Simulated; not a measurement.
Born–Oppenheimer molecular dynamics of Cl2H2OSn (6 atoms, charge 0, multiplicity 1). It starts from a relaxed structure.

Level of theory: RKS PBE0-D4/def2-SVP.

```
ensemble                      : NVE (velocity Verlet)
time step                     : 0.5 fs
steps asked                   : 100
starting velocities drawn for : 300 K
masses                        : H 3.016 u
seed                          : 576868
```

First frame:

```xyz
6
Properties=species:S:1:pos:R:3
Sn -0.160 0.087 -0.061
O -0.470 0.206 1.873
H -0.142 -0.563 2.355
Cl 2.131 -0.182 -0.435
H -0.775 1.484 -0.798
Cl -1.175 -1.860 -0.861
```

(1) What does the run give?

(2) What happens to the structure?

(3) How do temperature and energy run in time?

## Answers

(1) The run went to its last step.

| Item | Value |
| --- | --- |
| steps done | 100 |
| time covered | 50 fs |
| mean temperature over the second half | 152 K |
| spread of the potential energy over the second half | 1.9 meV per atom |
| mean potential energy of the second half above the start | 12.8 meV per atom |

The conserved energy stayed within 0.0091 meV per atom of its start (net change 0.0082 meV per atom), so the integration is sound. A run of 0.05 ps of so small a system gives no equilibrium averages.

(2) The same pairs are bonded in the first frame and the last. Pairs count as bonded within 1.25 times the sum of covalent radii (0.12 Å more for H–H). Another seed would give other details.

(3) 
```
time (fs)  T (K)  potential energy less start (eV)  conserved less start (meV/atom)
        0    300                             0.000                             0.00
      1.5    295                             0.002                             0.00
        3    282                             0.009                             0.00
      4.5    263                             0.019                             0.00
        6    241                             0.031                             0.01
      7.5    217                             0.043                             0.01
        9    194                             0.055                             0.01
     10.5    173                             0.066                             0.01
       12    156                             0.075                             0.01
     13.5    141                             0.082                             0.01
       15    127                             0.089                             0.01
     16.5    116                             0.095                             0.01
       18    108                             0.099                             0.01
     19.5    106                             0.100                             0.01
       21    108                             0.099                             0.01
     22.5    116                             0.095                             0.01
       24    128                             0.089                             0.01
     25.5    143                             0.081                             0.01
       27    158                             0.073                             0.00
     28.5    169                             0.068                             0.00
       30    175                             0.065                             0.00
     31.5    176                             0.064                             0.00
       33    174                             0.065                             0.01
     34.5    170                             0.067                             0.01
       36    166                             0.069                             0.01
     37.5    163                             0.071                             0.01
       39    161                             0.072                             0.01
     40.5    159                             0.073                             0.00
       42    155                             0.075                             0.00
     43.5    147                             0.079                             0.00
       45    136                             0.085                             0.01
     46.5    123                             0.091                             0.01
       48    111                             0.098                             0.01
     49.5     99                             0.104                             0.01
```

Time of the run: 3.9 min on 2 threads of Arm Neoverse V1 (shared host), peak memory 0.19 GiB.
